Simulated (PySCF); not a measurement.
Intended: CH$_{2}$AlNO (SMILES O=C=[N][AlH2]), singlet, geometry from GFN2-xTB (such geometries of metal compounds can be far from the true shape), BLYP/6-31G, TDA (PySCF).

The PySCF input:
```python
from pyscf import gto, scf, dft, tdscf

mol = gto.M(
    atom='''
Al   -0.74414629   -1.47988252    0.47371477
H    -0.06779334   -2.36682938    1.52742583
H    -2.07655989   -1.89764237   -0.16235581
N     0.02782690    0.05533932   -0.01771428
C     0.54569867    1.08523005   -0.34738535
O     1.04365934    2.07552363   -0.66438125
''',
    basis='6-31g',
    verbose=4,
)

mf = dft.RKS(mol)
mf.xc = 'blyp'
mf.kernel()
td = mf.TDA()
td.nstate = 5
td.kernel()
td.analyze()
```

It wrote (shortened):

```
PySCF version 2.14.0

[INPUT] verbose = 4
[INPUT] num. atoms = 6
[INPUT] num. electrons = 36
[INPUT] charge = 0
[INPUT] spin (= nelec alpha-beta = 2S) = 0
[INPUT] symmetry False subgroup None
[INPUT] Mole.unit = angstrom
[INPUT] Symbol           X                Y                Z      unit          X                Y                Z       unit  Magmom
[...]
nuclear repulsion = 122.238016145701
number of shells = 26
number of NR pGTOs = 120
number of NR cGTOs = 44
basis = 6-31g
ecp = {}

******** <class 'pyscf.dft.rks.RKS'> ********
method = RKS
initial guess = minao
damping factor = 0
level_shift factor = 0
DIIS = <class 'pyscf.scf.diis.CDIIS'>
diis_start_cycle = 1
diis_space = 8
diis_damp = 0
SCF conv_tol = 1e-09
SCF conv_tol_grad = None
SCF max_cycles = 50
direct_scf = True
direct_scf_tol = 1e-13
XC library pyscf.dft.libxc version 7.1.2
    S. Lehtola, C. Steigemann, M. J. T. Oliveira, and M. A. L. Marques,  SoftwareX 7, 1–5 (2018)
XC functionals = blyp
    A. D. Becke,  Phys. Rev. A 38, 3098 (1988)
    C. Lee, W. Yang, and R. G. Parr,  Phys. Rev. B 37, 785 (1988)
    B. Miehlich, A. Savin, H. Stoll, and H. Preuss,  Chem. Phys. Lett. 157, 200 (1989)
radial grids:
    Treutler-Ahlrichs [JCP 102, 346 (1995); DOI:10.1063/1.469408] (M4) radial grids

becke partition: Becke, JCP 88, 2547 (1988); DOI:10.1063/1.454033
pruning grids: <function nwchem_prune>
grids dens level: 3
symmetrized grids: False
atomic radii adjust function: <function treutler_atomic_radii_adjust>
small_rho_cutoff = 0
Set gradient conv threshold to 3.16228e-05
Initial guess from minao.
tot grids = 80904
init E= -412.12007988906
[...]
cycle= 1 E= -411.462251090387  delta_E= 0.658  |g|= 0.874  |ddm|= 2.83
[...]
cycle= 2 E= -410.356613627787  delta_E= 1.11  |g|= 2.35  |ddm|= 2.57
[...]
cycle= 3 E= -411.507500568775  delta_E= -1.15  |g|= 0.696  |ddm|= 2.23
[...]
cycle= 4 E= -411.616813320799  delta_E= -0.109  |g|= 0.14  |ddm|= 0.607
[...]
cycle= 5 E= -411.621147638637  delta_E= -0.00433  |g|= 0.0273  |ddm|= 0.158
[...]
cycle= 6 E= -411.621449915725  delta_E= -0.000302  |g|= 0.0113  |ddm|= 0.053
[...]
cycle= 7 E= -411.621483612351  delta_E= -3.37e-05  |g|= 0.00205  |ddm|= 0.0122
[...]
cycle= 8 E= -411.621485234297  delta_E= -1.62e-06  |g|= 0.000484  |ddm|= 0.00382
[...]
cycle= 9 E= -411.621485316962  delta_E= -8.27e-08  |g|= 4.57e-05  |ddm|= 0.000735
[...]
cycle= 10 E= -411.621485317394  delta_E= -4.33e-10  |g|= 1.11e-05  |ddm|= 4.77e-05
[...]
Extra cycle  E= -411.621485317064  delta_E= 3.3e-10  |g|= 4e-05  |ddm|= 4.33e-05
converged SCF energy = -411.621485317064
<class 'pyscf.tdscf.rks.TDA'> does not have attributes  nstate

******** <class 'pyscf.tdscf.rks.TDA'> for <class 'pyscf.dft.rks.RKS'> ********
nstates = 3 singlet
deg_eia_thresh = 1.000e-03
wfnsym = None
conv_tol = 1e-05
eigh lindep = 1e-12
eigh level_shift = 0
eigh max_cycle = 100

Excitation energies (eV)
[4.27985302 5.41751297 5.64538008]

** Singlet excitation energies and oscillator strengths **
Excited State   1:      4.27985 eV    289.69 nm  f=0.0000
      18 -> 19        0.70677
Excited State   2:      5.41751 eV    228.86 nm  f=0.1831
      17 -> 19        0.68307
      18 -> 21        0.15038
Excited State   3:      5.64538 eV    219.62 nm  f=0.0000
      16 -> 19       -0.70656

** Transition electric dipole moments (AU) **
state          X           Y           Z        Dip. S.      Osc.
  1         0.0000      0.0000     -0.0000      0.0000      0.0000
  2        -0.5073     -1.0088      0.3229      1.3793      0.1831
  3         0.0000      0.0000     -0.0000      0.0000      0.0000

** Transition velocity dipole moments (imaginary part, AU) **
state          X           Y           Z        Dip. S.      Osc.
  1        -0.0000     -0.0000      0.0000      0.0000      0.0000
  2        -0.0315     -0.0626      0.0200      0.0053      0.0178
  3        -0.0000      0.0000      0.0000      0.0000      0.0000

** Transition magnetic dipole moments (imaginary part, AU) **
state          X           Y           Z
  1        -0.3053     -0.6072      0.1944
  2        -0.0000     -0.0000     -0.0000
  3        -0.4119     -0.8192      0.2622
```

Problem. Find the mistake and give the fix.

Solution. td.nstate is no attribute, so the default of three states ran. The run ends without an error and gives excitation energies of 4.28, 5.42, 5.65 eV, where the correct input gives 4.28, 5.42, 5.65, 6.63, 7.06 eV. Mend: td.nstates.
```diff
 td = mf.TDA()
-td.nstate = 5
+td.nstates = 5
 td.kernel()
```
